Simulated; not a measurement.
Reaction (formal exchange of groups at the In–C bond): `[CH3][InH][SH]` + ethanol → `C[CH](O)[InH][SH]` + CH₄

Calculated with an electronic-structure code (gas phase, PBE0-D4/def2-TZVP geometries, no zero-point term in ΔE). CBS: MP2 limit from def2 TZ/QZ plus the TZ coupled-cluster correction, frozen cores. This one scheme is used for every species. DFT in def2-TZVPP. B3LYP here is the variant with VWN-RPA as its local correlation; programs differ in this. def2 core potentials past Kr. For In outer-core shells are correlated without core-valence functions, which leaves a few kJ/mol of doubt a bond. One conformer a species, not always the lowest.

Q: Is it downhill or uphill in electronic energy at CCSD(T)/CBS, and by how much? (Best estimate.)

A: Computed: Uphill: ΔE = +14.9 kJ/mol.

Q: What do these levels give: r2SCAN-D4, B3LYP-D4, ωB97M-V, B2PLYP, MP2/def2-TZVPP, SCS-MP2/def2-TZVPP? (Best estimate.)

A: Computed: r2SCAN-D4 9.9, B3LYP-D4 10.8, ωB97M-V 17.3, B2PLYP 17.6, MP2/def2-TZVPP 16.1, SCS-MP2/def2-TZVPP 19.2 kJ/mol.

Largest T1 diagnostic among the species: 0.014.

In def2-TZVPP, CCSD(T) changes the Hartree–Fock value by −20.4 kJ/mol (the triples alone add −4.3 kJ/mol) and MP2 changes it by −21.5 kJ/mol. From PBE to PBE0 (25 % exact exchange), in def2-TZVPP and without D4, ΔE moves by +8.0 kJ/mol.

Wall times of runs on species here (5 to 12 atoms): PBE0-D4/def2-TZVPP single point (4 runs), 0.25 to 2.6 s each on 2 threads, plus one NVIDIA H100 GPU for one of the runs; PBE0-D4/def2-TZVP vibrational analysis (3 runs), 1.7 to 99 s each on 2 threads. The processor was AMD EPYC 7R13 (where recorded). Some hosts and some GPUs were shared, so the times are rough. The program was a development build.
